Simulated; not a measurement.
Reactions of BrGeH$_{3}$O, SMILES `[OH][GeH2][Br]`.

Computed with an electronic-structure code on PBE0-D4/def2-TZVP structures; ΔE is electronic, products minus reactants. CCSD(T)/CBS adds triple-zeta CCSD(T) − MP2 to the extrapolated MP2 energy (def2 sets, frozen cores). Functionals use def2-TZVPP. def2 core potentials past Kr. For Br, Ge, I outer-core shells are correlated without core-valence functions, which leaves a few kJ/mol of doubt a bond. Scalar relativity is left out up to krypton. Each species was taken in one conformer, which may not be the lowest.

```
                                                           reaction  ωB97M-V (kJ/mol)  B2PLYP (kJ/mol)  CCSD(T)/CBS(def2) (kJ/mol)
                      `[OH][GeH2][Br]` + HI → `[OH][GeH2][I]` + HBr                 2                2                          -2
   `[OH][GeH2][Br]` + `C[SiH](O)O` → `C[SiH](O)[O][GeH2][OH]` + HBr                28               31                          26
 `[OH][GeH2][Br]` + `[SiH3][SiH3]` → `[OH][GeH2][SiH2][SiH3]` + HBr                78               81                          73
`[OH][GeH2][Br]` + `N[SiH](O)Cl` → `[OH][GeH2][NH][SiH](O)Cl` + HBr                56               59                          51
```

Largest T1 diagnostic: 0.013, for `[OH][GeH2][SiH2][SiH3]`.

Wall times of runs on species here (2 to 14 atoms): PBE0-D4/def2-TZVPP single point (10 runs), 0.35 to 5.5 s each on 2 to 4 threads, plus one NVIDIA H100 GPU for 2 of the runs; PBE0-D4/def2-TZVP vibrational analysis (8 runs), 3.5 s to 3.4 min each on 2 to 4 threads. They ran on various AMD EPYC and Intel Xeon processors (where recorded). Some hosts and some GPUs were shared, and the program was a development build.
